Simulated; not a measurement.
`CB(Cl)B[SiH3]` + `C=C1CC1` → `C=C1CC1[SiH3]` + `BB(C)Cl`  (formal exchange of groups at the Si–B bond)

Gas-phase electronic energies from the program, PBE0-D4/def2-TZVP geometries. CCSD(T)/CBS adds triple-zeta CCSD(T) − MP2 to the extrapolated MP2 energy (def2 sets, frozen cores). DFT in def2-TZVPP. B3LYP here is the variant with VWN-RPA as its local correlation; programs differ in this. One conformer a species, not always the lowest.

```json
{"level": "r2SCAN-D4", "ΔE (kJ/mol)": "-3.8", "difference from CCSD(T)/CBS": "7.5"}
{"level": "PBE0-D4", "ΔE (kJ/mol)": "-2.0", "difference from CCSD(T)/CBS": "9.3"}
{"level": "PBE", "ΔE (kJ/mol)": "3.7", "difference from CCSD(T)/CBS": "15.0"}
{"level": "r2SCAN", "ΔE (kJ/mol)": "-3.5", "difference from CCSD(T)/CBS": "7.8"}
{"level": "B3LYP", "ΔE (kJ/mol)": "-5.5", "difference from CCSD(T)/CBS": "5.8"}
{"level": "MP2/def2-TZVPP", "ΔE (kJ/mol)": "-18.9", "difference from CCSD(T)/CBS": "-7.6"}
{"level": "CCSD/def2-TZVPP", "ΔE (kJ/mol)": "-10.6", "difference from CCSD(T)/CBS": "0.7"}
{"level": "HF/def2-QZVPP", "ΔE (kJ/mol)": "-17.0", "difference from CCSD(T)/CBS": "-5.7"}
{"level": "SCS-MP2/def2-QZVPP", "ΔE (kJ/mol)": "-19.3", "difference from CCSD(T)/CBS": "-8.0"}
{"level": "CCSD/CBS(def2)", "ΔE (kJ/mol)": "-11.6", "difference from CCSD(T)/CBS": "-0.3"}
{"level": "CCSD(T)/CBS", "ΔE (kJ/mol)": "-11.3", "difference from CCSD(T)/CBS": "0"}
```

Largest T1 diagnostic among the species: 0.013.

From PBE to PBE0 (25 % exact exchange), in def2-TZVPP and without D4, ΔE moves by −4.4 kJ/mol.

CCSD(T)/CBS has its own doubt, a few kJ/mol and more with outer-core shells, so smaller differences from it don't rank the levels.

Wall times of runs on species here (9 to 13 atoms): PBE0-D4/def2-TZVPP single point (4 runs), 1.4 to 3.3 s each; r2SCAN-D4/def2-TZVPP single point (4 runs), 2.7 to 5.5 s each; MP2/def2-QZVPP single point (4 runs), 12 to 22 s each; PBE0-D4/def2-TZVP relaxation (4 runs), 10 to 60 s each; CCSD(T)/def2-TZVPP single point (4 runs), 40 to 96 s each; PBE0-D4/def2-TZVP vibrational analysis (3 runs), 63 s to 2.3 min each. They ran on 2 to 4 threads of Arm Neoverse V1 or Intel Xeon Platinum 8488C. The hosts were shared, and the program was a development build.
